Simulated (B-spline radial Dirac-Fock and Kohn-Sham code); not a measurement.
# Scattering functions of Zr²⁸⁺

System: Zr²⁸⁺ in the configuration [Ne] 3s2.

These are calculated numbers from a B-spline atomic structure program; the model is relativistic Hartree-Fock (Dirac-Fock) wave functions, averaged over the configuration. f₀ is the Fourier transform of the spherical electron density, S the Waller-Hartree incoherent function, and s = sin θ/λ.

```csv
s (Å⁻¹),f₀,S
0,12.000,0.000
0.03,11.996,0.006
0.04,11.993,0.011
0.05,11.990,0.017
0.07,11.980,0.033
0.09,11.967,0.055
0.11,11.951,0.081
0.14,11.921,0.131
0.18,11.870,0.214
0.24,11.771,0.372
0.3,11.646,0.564
0.39,11.416,0.903
0.51,11.040,1.410
0.65,10.529,2.021
0.84,9.766,2.790
1.08,8.791,3.614
1.39,7.639,4.529
1.79,6.392,5.645
2.3,5.080,6.940
2.97,3.666,8.290
3.82,2.420,9.440
4.92,1.611,10.265
6.33,1.221,10.847
```

f₀ starts at the number of electrons, 12, and has fallen to half at s ≈ 1.94 Å⁻¹. The sum of ⟨r²⟩ over the electrons is 0.5526 bohr².
